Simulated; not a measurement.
Two isomers of C2H7OSb: A = `[CH3][Sb]([CH3])[OH]`, B = `CO[CH2][SbH2]`.

Isolated molecules relaxed with PBE0-D4/def2-TZVP; ΔE leaves out vibrations. CCSD(T)/CBS is the MP2 limit (def2-TZVPP, def2-QZVPP) plus CCSD(T) − MP2 in def2-TZVPP, frozen cores. DFT in def2-TZVPP. B3LYP here is the variant with VWN-RPA as its local correlation; programs differ in this. Elements past krypton have def2 core potentials. For Sb outer-core shells are correlated without core-valence functions, which leaves a few kJ/mol of doubt a bond. One conformer a species, not always the lowest.

Task: Which isomer does CCSD(T)/CBS put lower? Give the gap. (Estimate.)

Result: The calculation gave: A, by 46.7 kcal/mol.

Task: Give E(B) − E(A) in kcal/mol with r2SCAN-D4, CCSD/def2-TZVPP, B3LYP, B3LYP-D4, PBE-D4, B2PLYP, PBE0-D4. (Best estimate.)

Result: The calculation gave: r2SCAN-D4 43.7, CCSD/def2-TZVPP 42.0, B3LYP 41.3, B3LYP-D4 41.9, PBE-D4 41.9, B2PLYP 43.5, PBE0-D4 41.5. None reverses the order clearly.

Largest T1 diagnostic: 0.013.

In def2-TZVPP, CCSD(T) changes the Hartree–Fock value by +4.2 kcal/mol (the triples alone add +0.7 kcal/mol) and MP2 changes it by +8.4 kcal/mol.

Wall-clock times of runs on species here (11 atoms): PBE0-D4/def2-TZVPP single point (2 runs), 2.1 to 2.7 s each; CCSD(T)/def2-TZVPP single point (2 runs), 2.6 to 3.4 min each. They ran on 4 threads of Arm Neoverse V2. The hosts were shared with other jobs. The program was a development build.
